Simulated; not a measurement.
Polarisability of neutral seaborgium, [Rn] 5f14 6d4 7s2, at imaginary frequency. Method: non-relativistic Kohn-Sham, LDA (Slater exchange, Perdew-Wang correlation), spin-polarised, spherical densities, point nucleus; open shells are filled with parallel spins first (spin-orbit coupling, left out, can overturn this in heavy ions); relativity is left out, which matters for an element this heavy; computed with a radial shooting solver on a logarithmic mesh with Libxc functionals. Response by self-consistent Sternheimer equations with the Hartree and adiabatic LDA kernel.

w (hartree),alpha1(iw) (bohr^3)
0.00266,117.2
0.0143,115.9
0.0360,109.6
0.0697,93.94
0.118,71.19
0.186,48.92
0.280,32.05
0.413,20.75
0.605,13.37
0.892,8.465
1.35,5.128
2.12,2.867
3.59,1.413
6.94,0.5515
17.5,0.1269

Static values: alpha1 = 117.2 bohr^3 (17.37 angstrom^3; uncoupled 241.9). C6 = 1680, triple-dipole C9 = 135700 atomic units. One-pole (London) frequency 4 C6 / (3 alpha1^2) = 0.163 hartree, against 0.148 for minus the highest occupied eigenvalue. The dipole shielding factor is 1.000, as the force sum rule N/Z = 1.000 demands. Recommended static value: 40 bohr^3 (Schwerdtfeger and Nagle, 2023 table).

Timing: the run behind this took 2.2 s of wall time on one thread (processor not recorded).
